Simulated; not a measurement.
Results of a calculation; reference values are marked as such.
Task: Coulomb parameter of the 4f shell of the gadolinium ion Gd+ in the model configuration [Xe] 4f7 5d1 6s1, as a second difference U = [E(n + 1) + E(n - 1) - 2 E(n)] / (1)^2 with all orbitals relaxed. "Bare": the charge of the atom changes with n. "Screened": the 6s shell takes up the change at fixed total charge, which measures U(4f,4f) + U(6s,6s) - 2 U(4f,6s). Code: a radial shooting solver on a logarithmic mesh with Libxc functionals. Model: scalar-relativistic Kohn-Sham, BLYP, spin-unpolarised, spherical densities, finite nucleus; Fermi nuclear charge, rms radius 5.1569 fm. Estimate both.

Result: U(bare) = 15.252 eV, U(screened by 6s) = 7.073 eV, against the Slater integral F0(4f,4f) = 29.463 eV with frozen orbitals.

Cost: 5 timed runs behind this took 0.11 to 0.14 s of wall time each (median 0.12 s), on one thread (processor not recorded).
